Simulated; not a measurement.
Q: These are the eigenvalues of the occupied orbitals of an atom or ion with whole-number occupations (hartree). Method: non-relativistic Kohn-Sham, SOGGA, spin-polarised, spherical densities, point nucleus; computed with a radial shooting solver on a logarithmic mesh with Libxc functionals.

1s up: -5866.492
1s down: -5866.491
2s up: -1065.269
2s down: -1065.269
2p up: -1038.164
2p down: -1038.163
3s up: -289.9997
3s down: -289.9994
3p up: -276.0618
3p down: -276.0613
3d up: -249.9682
3d down: -249.9678
4s up: -83.40570
4s down: -83.40508
4p up: -76.47571
4p down: -76.47505
4d up: -63.42300
4d down: -63.42237
4f up: -44.99365
4f down: -44.99307
5s up: -21.24245
5s down: -21.24131
5p up: -18.15760
5p down: -18.15639
5d up: -12.51906
5d down: -12.51769
5f up: -5.20321
5f down: -5.20145
6s up: -3.85123
6s down: -3.84801
6p up: -2.77415
6p down: -2.77053
6d up: -1.03309
6d down: -1.02406
7s up: -0.39190
7s down: -0.33354
7p up: -0.18560

Which element is it, and in what charge state? The configuration may be excited. Open shells, if any, are filled with parallel spins first.

A: Z = 115, moscovium, charge 0: Mc in [Rn] 5f14 6d10 7s2 7p3. The list shows which subshells hold electrons but not how many an open one holds; the 1s level, -5866.5 hartree, gives Z - s = 108.3 by -(Z - s)^2/2, which with screening narrows Z to a few neighbours, and the depths of the outer levels then fix element, charge and occupations together.

Time and hardware: the calculation behind this took 0.44 s of wall time on one thread of Intel Xeon Platinum 8259CL. The host was shared with other jobs.
